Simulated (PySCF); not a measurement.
## A survey of 29Si NMR shifts

PySCF 2.14.0 with density-fitted response routines calculation with geometry from GFN2-xTB and shieldings: GIAO PBE0/pcSseg-1; no solvent model, one conformer, non-relativistic Hamiltonian, fast rotation and ring inversion assumed for equivalent nuclei.

Shieldings were converted by a linear fit to measured shifts: 29Si (scatter 8.9 ppm rms, 25.8 ppm with the 6 outliers that the fit left out vs TMS, solution or neat liquid). A few per cent of atoms miss by over 2 rms, more outside the fitted compound classes.

Problem. Give the 29Si shifts of `CS[C@@H]1[SiH2]O[SiH2]C1=O`, `C#C[Si]1(N(C)C)[SiH2][SiH2][SiH2]1`, `CC[SiH2][C@@H]1S[C@@H]1F`, `CC/C(=C\[SiH2]OC)[SiH2]Cl`.

Solution. 
```
                                                           compound                                                    environment  δ (ppm)
             [CH3:1][S:2][C@@H:3]1[SiH2:4][O:5][SiH2:6][C:7]1=[O:8]         Si4: silicon bonded to C, O, 2 H, in a 5-membered ring    -15.9
             [CH3:1][S:2][C@@H:3]1[SiH2:4][O:5][SiH2:6][C:7]1=[O:8]         Si6: silicon bonded to C, O, 2 H, in a 5-membered ring    -43.1
[CH:1]#[C:2][Si:3]1([N:4]([CH3:5])[CH3:6])[SiH2:7][SiH2:8][SiH2:9]1        Si3: silicon bonded to C, N, 2 Si, in a 4-membered ring     -9.5
[CH:1]#[C:2][Si:3]1([N:4]([CH3:5])[CH3:6])[SiH2:7][SiH2:8][SiH2:9]1  Si7/9: silicon bonded to 2 Si, 2 H, in a 4-membered ring (×2)    -75.2
[CH:1]#[C:2][Si:3]1([N:4]([CH3:5])[CH3:6])[SiH2:7][SiH2:8][SiH2:9]1         Si8: silicon bonded to 2 Si, 2 H, in a 4-membered ring   -104.4
                                           CC[SiH2][C@@H]1S[C@@H]1F                                     silicon bonded to 2 C, 2 H    -39.5
   [CH3:1][CH2:2]/[C:3](=[CH:4]\[SiH2:5][O:6][CH3:7])[SiH2:8][Cl:9]                              Si8: silicon bonded to C, Cl, 2 H    -23.9
   [CH3:1][CH2:2]/[C:3](=[CH:4]\[SiH2:5][O:6][CH3:7])[SiH2:8][Cl:9]                               Si5: silicon bonded to C, O, 2 H    -35.8
```

Problem. Match the shifts 8.8, -9.4, -41.3, -80.7 ppm to `C=C(C)[Si](N)(N)C#N`, `CCn1nncc1[SiH3]`, `CC[Si@@](C)(O)S`, `O=C[C@@H]1CS[SiH2]S1`.

Solution. 8.8: CC[Si@@](C)(O)S (silicon bonded to 2 C, O, S); -9.4: O=C[C@@H]1CS[SiH2]S1 (silicon bonded to 2 S, 2 H, in a 5-membered ring); -41.3: C=C(C)[Si](N)(N)C#N (silicon bonded to 2 C, 2 N); -80.7: CCn1nncc1[SiH3] (silicon bonded to C, 3 H).

Time and hardware: 8 timed runs behind this (PBE0/pcSseg-1 NMR shielding; inputs of 13 to 22 atoms) took 19 to 92 s of wall time each (median 48 s), on one thread of various AMD EPYC and Arm Neoverse processors (where recorded). Some hosts were shared with other jobs.
